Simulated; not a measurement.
Values are calculated unless marked as measured or tabulated.
Species: Ac. Configuration: [Rn] 6d1 7s2. Level of theory: non-relativistic Kohn-Sham, LDA (Slater exchange, Perdew-Wang correlation), spin-polarised, spherical densities, point nucleus; open shells are filled with parallel spins first (spin-orbit coupling, left out, can overturn this in heavy ions); relativity is left out, which matters for an element this heavy (a radial shooting solver on a logarithmic mesh with Libxc functionals).

Normalised radial functions P(r) = r R(r), r in bohr:

r	6d up	7s down
0.0009264	0.0000	0.0083
0.001296	0.0000	0.0113
0.0018	0.0000	0.0149
0.002518	0.0000	0.0195
0.003496	0.0001	0.0247
0.004892	0.0003	0.0300
0.006791	0.0007	0.0340
0.009502	0.0017	0.0345
0.01319	0.0041	0.0282
0.01846	0.0096	0.0115
0.02583	0.0212	-0.0158
0.03586	0.0423	-0.0447
0.05018	0.0761	-0.0558
0.06965	0.1134	-0.0255
0.09747	0.1273	0.0420
0.1353	0.0735	0.0793
0.1893	-0.0605	0.0137
0.2628	-0.1753	-0.0961
0.3678	-0.1190	-0.0715
0.5106	0.1129	0.0980
0.7145	0.2876	0.1450
0.9918	0.1560	-0.0666
1.388	-0.2238	-0.2522
1.927	-0.5449	-0.1047
2.696	-0.6159	0.2649
3.743	-0.4697	0.5048
5.237	-0.2556	0.4707
7.27	-0.0965	0.2628
10.17	-0.0211	0.0804
14.12	-0.0024	0.0127
19.76	-0.0001	0.0008

6d up: eigenvalue -3.929 eV, 3 radial nodes at r = 0.165, 0.442, 1.15 bohr, <r> = 3.14 bohr, 90 % of the charge inside 4.84 bohr. 7s down: eigenvalue -3.319 eV, 6 radial nodes at r = 0.0216, 0.0799, 0.197, 0.427, 0.914, 2.13 bohr, <r> = 4.88 bohr, 90 % of the charge inside 7.09 bohr.

Timing: the calculation behind this took 0.27 s of wall time on one thread (processor not recorded).
